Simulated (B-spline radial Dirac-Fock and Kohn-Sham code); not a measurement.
# Magnetic form factor of the 4d shell of Db⁶⁴⁺

System: Db⁶⁴⁺ in the configuration 1s2 2s2 2p6 3s2 3p6 3d10 4s2 4p6 4d5 (predicted ground configuration).

Method: Dirac-Fock densities. Computed with a radial finite-basis atomic code. ⟨j_K⟩ is the integral of the 4d radial density with the spherical Bessel function j_K(4πsr), s = sin θ/λ.

```
s (Å⁻¹)    ⟨j0⟩    ⟨j2⟩    ⟨j4⟩
      0  1.0000  0.0000  0.0000
   0.08  0.9964  0.0014  0.0000
    0.1  0.9944  0.0022  0.0000
   0.12  0.9920  0.0032  0.0000
   0.15  0.9875  0.0050  0.0000
   0.18  0.9821  0.0071  0.0000
   0.22  0.9733  0.0106  0.0000
   0.27  0.9601  0.0159  0.0001
   0.34  0.9373  0.0248  0.0002
   0.42  0.9058  0.0370  0.0005
   0.51  0.8638  0.0530  0.0011
   0.63  0.7989  0.0771  0.0024
   0.77  0.7132  0.1076  0.0051
   0.95  0.5939  0.1470  0.0109
   1.17  0.4460  0.1896  0.0219
   1.44  0.2810  0.2248  0.0413
```

Radial moments of the shell: ⟨r²⟩ = 0.07565, ⟨r⁴⟩ = 0.008348, ⟨r⁶⟩ = 0.001200 in powers of bohr.
